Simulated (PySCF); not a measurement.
## A computed series [M(H2O)]3+

Computed with PySCF 2.14.0, TPSS, def2-SVP on the ligands, density fitting, scalar-relativistic core potentials, no spin-orbit coupling, vacuum. Each member is relaxed from one template within its symmetry. Distances are means of the shortest metal–ligand contacts, charges and spins Mulliken's; removal energies are rigid, with the ligand's formal charge and no counterpoise, so too large; for an anion taken off a cation in vacuum most of it is the attraction of opposite charges, and multiply charged cations can part far more cheaply with an electron moved from ligand to metal. lcecp potentials hold a fixed number of 4f electrons in the core, out of states, spins and gaps.

Order these by the M–H2O distance, lowest first.
A. Eu, lcecp-1-SVP with ECP52
B. La, def2-SVP with ECP46
C. Nd, lcecp-1-SVP with ECP49
D. Ac, Stuttgart RSC 1997 with ECP60
E. Ce, lcecp-1-SVP with ECP47

A (2.225), C (2.259), E (2.319), B (2.346), D (2.405).

What else do they give?


| metal | basis on the metal | point group | M–H2O (Å) | charge on M (e) | removal of one H2O (eV) | unstable modes (below −25 cm⁻¹) |
| --- | --- | --- | --- | --- | --- | --- |
| La | def2-SVP with ECP46 | C2v | 2.346 | 2.55 | 4.55 | not given |
| Ce | lcecp-1-SVP with ECP47 | C2v | 2.319 | 2.57 | 4.64 | not given |
| Nd | lcecp-1-SVP with ECP49 | C2v | 2.259 | 2.54 | 4.96 | not given |
| Eu | lcecp-1-SVP with ECP52 | C2v | 2.225 | 2.53 | 5.10 | not given |
| Ac | Stuttgart RSC 1997 with ECP60 | C2v | 2.405 | 2.57 | 4.26 | not given |

From Ce to Eu the M–H2O distance shrinks by 0.09 Å, the lanthanide contraction, and the energy to remove one H2O rises by 0.47 eV.

One start shape was tried for each, so a minimum needn't be the lowest isomer.

Time and hardware: 15 timed runs behind this (inputs of 4 atoms) took 0.1 to 34 s of wall time each (median 5.5 s), on 2 threads of various AMD EPYC, Arm Neoverse and Intel Xeon processors. The hosts were shared, so the times are rough.
